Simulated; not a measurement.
Consider the formal hydrolysis of a C–Sn bond: `F[C](F)(F)[Sn]([Cl])([Cl])[Cl]` + H₂O → `OC(F)(F)F` + `[Cl][SnH]([Cl])[Cl]`.

Calculated with an electronic-structure code (gas phase, PBE0-D4/def2-TZVP geometries, no zero-point term in ΔE). CBS: MP2 limit from def2 TZ/QZ plus the TZ coupled-cluster correction, frozen cores. This one scheme is used for every species. def2 core potentials past Kr. For Sn outer-core shells are correlated without core-valence functions, which leaves a few kJ/mol of doubt a bond. Each species was taken in one conformer, which may not be the lowest.

`F[C](F)(F)[Sn]([Cl])([Cl])[Cl]`:

Cartesian coordinates in Å:
```
F -1.700 0.844 -0.899
C -0.811 0.905 0.091
F -0.204 2.090 0.034
F -1.469 0.830 1.247
Sn 0.659 -0.735 -0.075
Cl 1.806 -0.554 -2.054
Cl 2.144 -0.622 1.670
Cl -0.424 -2.757 -0.014
```

H₂O:

Z-matrix (Å, degrees):
```
O
H 1 0.960
H 1 0.960 2 105.1
```

`OC(F)(F)F`:

Cartesian coordinates in Å:
```
O 0.871 0.533 0.382
C -0.233 -0.167 0.089
F -1.167 0.584 -0.510
F -0.735 -0.648 1.210
F 0.019 -1.191 -0.739
H 1.244 0.889 -0.433
```

`[Cl][SnH]([Cl])[Cl]`:

Z-matrix (Å, degrees):
```
Sn
Cl 1 2.300
Cl 1 2.300 2 107.4
Cl 1 2.300 2 107.4 3 115.3
H 1 1.692 2 111.5 3 -122.4
```

```csv
species,CCSD(T)/CBS(def2) energy (Eh)
`F[C](F)(F)[Sn]([Cl])([Cl])[Cl]`,-1930.91495
H₂O,-76.37941
`OC(F)(F)F`,-413.21409
`[Cl][SnH]([Cl])[Cl]`,-1594.09169
```

(1) Work out ΔE.

Largest T1 diagnostic among the species: 0.012.

Results:

(1) ΔE = (-413.21409) + (-1594.09169) − (-1930.91495) − (-76.37941) = -0.01142 Eh = -7.2 kcal/mol.

The D4 term adds +2.3 kcal/mol with B3LYP and +1.4 kcal/mol with PBE0; it sums over pairs of atoms, weighted by their polarisabilities, and B3LYP, whose exchange is more repulsive, gets the larger term. From BLYP to BHLYP (50 % exact exchange), in def2-TZVPP and without D4, ΔE moves by −7.6 kcal/mol.

B3LYP here is the variant with VWN-RPA as its local correlation; programs differ in this.

Wall-clock times of runs on species here (3 to 8 atoms): PBE0-D4/def2-TZVPP single point (4 runs), 0.2 to 2.2 s each on 2 to 4 threads, plus one NVIDIA H100 GPU for one of the runs; PBE0-D4/def2-TZVP vibrational analysis (4 runs), 0.8 to 75 s each on 2 to 4 threads, plus one NVIDIA H100 GPU for one of the runs. They ran on AMD EPYC 7R13 or Arm Neoverse V2 (where recorded). Some hosts and some GPUs were shared, so the times are rough. The program was a development build.
